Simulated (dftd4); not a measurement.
BaCl (SMILES [Cl][Ba]), doublet, at a GFN2-xTB geometry (such geometries of metal compounds can be far from the true shape) (the spin is typed, not shown lowest).

dftd4 was given this input:
```
$ dftd4 mol.xyz --func r2scan --charge 0 --json dftd4.json --noedisp --property

# file mol.xyz
2

Ba    -0.00000000    -0.00000000    -0.58554041
Cl     0.00000000     0.00000000     1.92883900
```

What does this run give for the partial charges in atom order, dispersion energy?


| Quantity | Result |
|---|---|
| partial charges in atom order | Ba1 0.70, Cl2 -0.70 |
| dispersion energy | -0.22 kcal/mol |
